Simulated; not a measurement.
Reaction (substitution at a C–Sn bond): `OC[CH2][SnH3]` + NH₃ → `NCCO` + `[SnH4]`

Calculated with an electronic-structure code (gas phase, PBE0-D4/def2-TZVP geometries, no zero-point term in ΔE). CCSD(T)/CBS adds triple-zeta CCSD(T) − MP2 to the extrapolated MP2 energy (def2 sets, frozen cores). This one scheme is used for every species. DFT in def2-TZVPP. B3LYP here is the variant with VWN-RPA as its local correlation; programs differ in this. def2 core potentials past Kr. For Sn outer-core shells are correlated without core-valence functions, which leaves a few kJ/mol of doubt a bond. Each species was taken in one conformer, which may not be the lowest.

| level | ΔE (kcal/mol) | difference from CCSD(T)/CBS |
| --- | --- | --- |
| PBE-D4 | 11.0 | -2.4 |
| r2SCAN-D4 | 10.8 | -2.6 |
| PBE0-D4 | 10.5 | -2.9 |
| B3LYP-D4 | 10.5 | -2.9 |
| HF/def2-TZVPP | 7.2 | -6.2 |
| MP2/def2-TZVPP | 13.7 | 0.3 |
| SCS-MP2/def2-TZVPP | 12.2 | -1.2 |
| CCSD/def2-TZVPP | 11.0 | -2.4 |
| SCS-MP2/def2-QZVPP | 13.2 | -0.2 |
| HF/CBS(def2) | 7.4 | -6.0 |
| CCSD(T)/CBS | 13.4 | 0 |

Largest T1 diagnostic among the species: 0.013.

The D4 term adds +0.9 kcal/mol with B3LYP and +0.5 kcal/mol with PBE0; it sums over pairs of atoms, weighted by their polarisabilities, and B3LYP, whose exchange is more repulsive, gets the larger term. In def2-TZVPP, CCSD(T) changes the Hartree–Fock value by +4.4 kcal/mol (the triples alone add +0.6 kcal/mol) and MP2 changes it by +6.5 kcal/mol.

CCSD(T)/CBS has its own doubt, a few kJ/mol and more with outer-core shells, so smaller differences from it don't rank the levels.

Wall-clock times of runs on species here (4 to 12 atoms): PBE0-D4/def2-TZVPP single point (4 runs), 0.46 to 7.5 s each on 2 to 4 threads; PBE0-D4/def2-TZVP vibrational analysis (3 runs), 7.5 s to 4.9 min each on 2 threads. They ran on AMD EPYC 7R13 or Arm Neoverse V2 (where recorded). Some hosts were shared with other jobs. The program was a development build.
